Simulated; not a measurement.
Reactions of Cl₂FSb (`[F][Sb]([Cl])[Cl]`).

Calculated with an electronic-structure code (gas phase, PBE0-D4/def2-TZVP geometries, no zero-point term in ΔE). CCSD(T)/CBS adds triple-zeta CCSD(T) − MP2 to the extrapolated MP2 energy (def2 sets, frozen cores). DFT in def2-TZVPP. Elements past krypton have def2 core potentials. For Br, In, Mg, Sb outer-core shells are correlated without core-valence functions, which leaves a few kJ/mol of doubt a bond. Scalar relativity is left out up to krypton. One conformer a species, not always the lowest.

```tsv
reaction	CCSD(T)/CBS(def2) (kJ/mol)
`[F][Sb]([Cl])[Cl]` + `CCOBF` → `[F][Sb]([F])[Cl]` + `CCOBCl`	68
`[F][Sb]([Cl])[Cl]` + `FB1CB1Cl` → `[Cl][Sb]([Cl])[Cl]` + `FB1CB1F`	-46
`[F][Sb]([Cl])[Cl]` + `C[O][Mg][NH2]` → `C[O][Sb]([Cl])[Cl]` + `[NH2][Mg][F]`	-49
`[F][Sb]([Cl])[Cl]` + `[F][In]([F])[SiH3]` → `[F][Sb]([SiH3])[Cl]` + `[F][In]([F])[Cl]`	?
`[F][Sb]([Cl])[Cl]` + `FC([SiH3])Br` → `[SiH3][Sb]([Cl])[Cl]` + `FC(F)Br`	78
```

Question: Fill in the missing values. (An estimate is asked.)

Answer: The calculation gave: `[F][Sb]([Cl])[Cl]` + `[F][In]([F])[SiH3]` → `[F][Sb]([SiH3])[Cl]` + `[F][In]([F])[Cl]`: +31.8 kJ/mol.

Largest T1 diagnostic: 0.016, for `[F][In]([F])[SiH3]`.

Wall times of runs on species here (4 to 11 atoms): PBE0-D4/def2-TZVPP single point (16 runs), 1 to 7.5 s each; PBE0-D4/def2-TZVP vibrational analysis (15 runs), 15 s to 7 min each. They ran on 2 to 4 threads of various AMD EPYC, Arm Neoverse and Intel Xeon processors (where recorded). Some hosts were shared with other jobs. The program was a development build.
